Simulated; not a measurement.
A nudged elastic band was laid between two geometries of Cl$_{2}$H$_{2}$Sn (5 atoms, charge 0, multiplicity 1).

The calculation used RKS PBE-D4/def2-SVP.

| Property | Result |
| --- | --- |
| movable images | 7 |
| climbing image | yes |
| spring | 5.0 eV/Å² |
| optimiser | quadratic models (default) |
| start path | through a guess of the saddle point |
| force threshold | 0.03 eV/Å |
| iteration limit | 60 |
| end points | relaxed |

Initial state:

```xyz
5
Properties=species:S:1:pos:R:3
Sn 0.191 0.043 0.318
H -0.005 -0.075 2.023
Cl 2.509 -0.028 -0.143
H -0.461 1.407 -0.502
Cl -0.757 -1.894 -0.651
```

Final state:

```xyz
5
Properties=species:S:1:pos:R:3
Sn -0.641 0.837 0.764
H 1.133 -1.059 0.379
Cl 2.043 -0.082 0.762
H -0.390 1.374 -0.943
Cl -0.668 -1.616 0.084
```

Question: Which bonds break or form, and what moves?

Answer: Bonds broken: Sn1–H2. Bonds formed: H2–Cl3.

Question: What energy profile does the band end with?

Answer: It converged. The highest image is number 2 of 0 to 8, 146.1 kJ/mol above the first end and 99.8 kJ/mol above the last; the last end lies 46.3 kJ/mol above the first. A vibrational analysis at the climbing image gives one clearly imaginary mode, 843i cm⁻¹: a first-order saddle point. The orbitals stay closed-shell, which can raise the energy where a bond breaks towards radicals; this wasn't checked here.

```
image  path coordinate (Å)  energy (kJ/mol)  Sn1–H2 (Å)  H2–Cl3 (Å)
    0                 0.00              0.0        1.72        3.32
    1                 0.70             50.4        1.70        2.58
    2                 1.41            146.1        1.80        1.82
    3                 2.01             88.7        2.35        1.34
    4                 2.62             74.2        3.07        1.30
    5                 3.22             70.3        3.39        1.30
    6                 3.83             67.3        3.28        1.30
    7                 4.43             56.6        3.00        1.31
    8                 5.04             46.3        2.63        1.39
```

Question: What is the geometry of the highest image?

Answer: 
```xyz
5
Properties=species:S:1:pos:R:3:forces:R:3
Sn -0.301 0.075 0.398 0.00 0.00 0.00
H 0.939 -0.093 1.687 0.00 0.00 0.00
Cl 2.340 -0.013 0.525 0.00 0.00 0.00
H -0.570 1.361 -0.751 0.00 0.00 0.00
Cl -0.931 -1.877 -0.813 0.00 0.00 0.00
```

Question: What are the harmonic wavenumbers there?

Answer: 843i, 84, 275, 356, 437, 471, 584, 1549, 1775 cm⁻¹.

The run took 3.8 min on 1 thread of Arm Neoverse V1 (shared host), peak memory 0.12 GiB.
